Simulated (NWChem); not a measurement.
```tsv
	SMILES	formula	geometry optimised at
A	[MgH][CH](C)C	C3H8Mg	B3LYP/6-31G* (spherical d)
B	S[Se]S	H2SeS2	B3LYP/6-31G* (spherical d)
C	[SH][Mg][SH]	MgH2S2	PBE0/def2-SVP
D	[SiH3][Mg][Cl]	MgSiH3Cl	PBE0/def2-SVP
```

Task: Rank by dipole moment, lowest first, as NWChem gives it at B3LYP/6-31G*. Flexible species stand in one conformer each, which need not be the lowest.

Result: B (0.15 D), A (0.62 D), C (1.19 D), D (1.66 D)
